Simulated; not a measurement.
`C[Se][GaH][Cl]` + HBr → `[Cl][GaH][Br]` + `C[SeH]`  (ligand exchange at a Ga–Se bond)

Computed with an electronic-structure code on PBE0-D4/def2-TZVP structures; ΔE is electronic, products minus reactants. CBS: MP2 limit from def2 TZ/QZ plus the TZ coupled-cluster correction, frozen cores. Functionals use def2-TZVPP. For Br, Ga, Se outer-core shells are correlated without core-valence functions, which leaves a few kJ/mol of doubt a bond. Scalar relativity is left out up to krypton. Each species was taken in one conformer, which may not be the lowest.

```tsv
level	ΔE (eV)
BHLYP-D4	-0.23
BHLYP	-0.30
RPA@PBE/def2-TZVPP	-0.19
MP2/def2-TZVPP	-0.18
```

Task: What does CCSD(T)/CBS give? (An estimate is asked.)

Result: the program gave: -0.17 eV. The listed levels differ from it by -0.06, -0.13, -0.02, -0.01 eV.

Largest T1 diagnostic among the species: 0.011.

The D4 term adds +0.07 eV with B3LYP and +0.04 eV with PBE0; it sums over pairs of atoms, weighted by their polarisabilities, and B3LYP, whose exchange is more repulsive, gets the larger term. From BLYP to BHLYP (50 % exact exchange), in def2-TZVPP and without D4, ΔE moves by −0.07 eV. In def2-TZVPP, CCSD(T) changes the Hartree–Fock value by +0.21 eV (the triples alone add +0.03 eV) and MP2 changes it by +0.23 eV.

B3LYP here is the variant with VWN-RPA as its local correlation; programs differ in this.

CCSD(T)/CBS has its own doubt, a few kJ/mol and more with outer-core shells, so smaller differences from it don't rank the levels.

Wall times of runs on species here (2 to 8 atoms): PBE0-D4/def2-TZVPP single point (4 runs), 0.5 to 6 s each on 2 threads; PBE0-D4/def2-TZVP vibrational analysis (4 runs), 3.5 s to 2.1 min each on 2 threads, plus one NVIDIA H100 GPU for one of the runs. The processor was AMD EPYC 7R13 (where recorded). Some hosts and some GPUs were shared, and the program was a development build.
